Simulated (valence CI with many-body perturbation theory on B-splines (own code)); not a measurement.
Energy levels of Lv⁶⁶⁺

Calculated by valence CI with perturbative core correlation (CI+MBPT): four valence electrons over a frozen Dirac-Fock core [Kr] 4d10, radial functions for each j: 7 s, 7 p, 7 d, 7 f, 4 g, 2 h, with the one-electron correlation potential Σ1, the two-electron term Σ2, the three-electron term Σ3, Breit, model QED; selected CI, second order for the rest, scaled by the run's own slope (own B-spline code, finite nucleus).

The last digits are not significant, and no measured levels were compared; by estimate large intervals hold to a few tenths of a per cent, small ones and those within an open d or f shell to about a per cent. The list stops below the first excitations out of the core. The start configuration was taken from a lighter ion of the sequence.

Levels 46 to 90 of 107, with energies above the lowest level, (4f5/2^4) J=4. "Leading %" is the weight of the configuration and term that name the level; weights of strongly mixed levels are sums over their largest components and can fall short. In the jj column 3d3/2^4 stands for four electrons in 3d with j = 3/2. Lifetimes count E1, E2, E3, M1 and M2 decay at the calculated energies, and are blank where another channel may lead or the interval is too uncertain; long ones can be off by a factor of two.

```csv
No.,Configuration,Term,J,E (cm⁻¹),Leading %,Lifetime,Second component,Leading jj
46,4f4,5D,2,991110,57,447 ns,14 % 4f4 1D,4f5/2^2 4f7/2^2 (98 %)
47,4f4,3H,5,997940,30,977 ns,21 % 4f4 3G,4f5/2^2 4f7/2^2 (95 %)
48,4f4,3F,3,998540,46,788 ns,24 % 4f4 3G,4f5/2^2 4f7/2^2 (97 %)
49,4f4,3G,4,999250,50,1.22 μs,27 % 4f4 3H,4f5/2^2 4f7/2^2 (99 %)
50,4f4,1L,8,1004300,54,,43 % 4f4 3K,4f5/2^2 4f7/2^2 (100 %)
51,4f4,3G,3,1008100,34,,20 % 4f4 1F,4f5/2^2 4f7/2^2 (97 %)
52,4f4,3K,7,1022000,52,1.35 μs,44 % 4f4 3I,4f5/2^2 4f7/2^2 (100 %)
53,4f4,5D,0,1022700,58,304 ns,30 % 4f4 1S,4f5/2^2 4f7/2^2 (98 %)
54,4f4,3H,5,1052400,40,1.07 μs,28 % 4f4 3I,4f5/2^2 4f7/2^2 (97 %)
55,4f4,1I,6,1058700,51,,28 % 4f4 3I,4f5/2^2 4f7/2^2 (98 %)
56,4f4,3G,3,1061900,44,667 ns,26 % 4f4 3D,4f5/2^2 4f7/2^2 (98 %)
57,4f4,3G,4,1071300,29,1.32 μs,27 % 4f4 3F,4f5/2^2 4f7/2^2 (97 %)
58,4f4,3P,2,1072500,32,,28 % 4f4 3F,4f5/2^2 4f7/2^2 (96 %)
59,4f4,3P,1,1094700,44,602 ns,42 % 4f4 3D,4f5/2^2 4f7/2^2 (97 %)
60,4f4,3H,4,1137300,49,659 ns,19 % 4f4 1G,4f5/2^2 4f7/2^2 (95 %)
61,4f4,3F,2,1152600,55,488 ns,31 % 4f4 3P,4f5/2^2 4f7/2^2 (96 %)
62,4f4,3H,6,1168300,69,1.30 μs,19 % 4f4 1I,4f5/2^2 4f7/2^2 (97 %)
63,4f4,1G,4,1211500,48,,30 % 4f4 3F,4f5/2^2 4f7/2^2 (94 %)
64,4f4,5I,7,1247900,47,248 ns,43 % 4f4 3K,4f5/2 4f7/2^3 (99 %)
65,4f4,5I,8,1269600,47,349 ns,24 % 4f4 1L,4f5/2 4f7/2^3 (98 %)
66,4f4,1D,2,1307900,42,,23 % 4f4 3D,4f5/2^2 4f7/2^2 (80 %)
67,4f4,3L,9,1317000,74,588 ns,26 % 4f4 3M,4f5/2 4f7/2^3 (100 %)
68,4f4,3G,4,1319900,40,259 ns,24 % 4f4 3H,4f5/2 4f7/2^3 (97 %)
69,4f4,5F,5,1321500,28,271 ns,21 % 4f4 3I,4f5/2 4f7/2^3 (98 %)
70,4f4,3D,1,1328400,56,291 ns,26 % 4f4 3P,4f5/2 4f7/2^3 (100 %)
71,4f4,3F,3,1330400,38,335 ns,36 % 4f4 3D,4f5/2 4f7/2^3 (99 %)
72,4f4,3H,6,1330500,58,439 ns,13 % 4f4 3I,4f5/2 4f7/2^3 (96 %)
73,4f4,3P,2,1334500,34,348 ns,30 % 4f4 3F,4f5/2 4f7/2^3 (91 %)
74,4f4,3I,7,1356300,52,570 ns,32 % 4f4 1K,4f5/2 4f7/2^3 (99 %)
75,4f4,3M,10,1358800,62,625 ns,38 % 4f4 1N,4f5/2 4f7/2^3 (99 %)
76,4f4,1G,4,1374900,42,394 ns,20 % 4f4 3F,4f5/2 4f7/2^3 (98 %)
77,4f4,3H,5,1380900,30,291 ns,26 % 4f4 5G,4f5/2 4f7/2^3 (96 %)
78,4f4,3F,3,1385300,41,247 ns,32 % 4f4 3G,4f5/2 4f7/2^3 (98 %)
79,4f4,3H,6,1391500,28,441 ns,27 % 4f4 1I,4f5/2 4f7/2^3 (98 %)
80,4f4,3P,0,1392300,59,,41 % 4f4 1S,4f5/2^2 4f7/2^2 (81 %)
81,4f4,3G,5,1397600,49,456 ns,30 % 4f4 3H,4f5/2 4f7/2^3 (97 %)
82,4f4,1I,6,1399200,31,473 ns,28 % 4f4 3H,4f5/2 4f7/2^3 (97 %)
83,4f4,1D,2,1407200,57,545 ns,18 % 4f4 3F,4f5/2 4f7/2^3 (94 %)
84,4f4,3H,4,1407600,30,379 ns,28 % 4f4 1G,4f5/2 4f7/2^3 (98 %)
85,4f4,3F,3,1419500,40,311 ns,30 % 4f4 5D,4f5/2 4f7/2^3 (98 %)
86,4f4,3K,8,1427800,50,605 ns,43 % 4f4 1L,4f5/2 4f7/2^3 (99 %)
87,4f4,3I,7,1448300,53,564 ns,31 % 4f4 3K,4f5/2 4f7/2^3 (99 %)
88,4f4,3H,4,1467600,44,407 ns,32 % 4f4 3F,4f5/2 4f7/2^3 (93 %)
89,4f4,3F,2,1483400,46,336 ns,33 % 4f4 3P,4f5/2 4f7/2^3 (97 %)
90,4f4,3D,1,1486200,40,245 ns,35 % 4f4 3P,4f5/2 4f7/2^3 (97 %)
```

Where two levels of one J and parity lie close, their mixing, g and order are uncertain.

Timing: the calculation behind this needed 86 s on one thread of Intel Xeon at 2.3 GHz. The host was shared, so the time is rough.
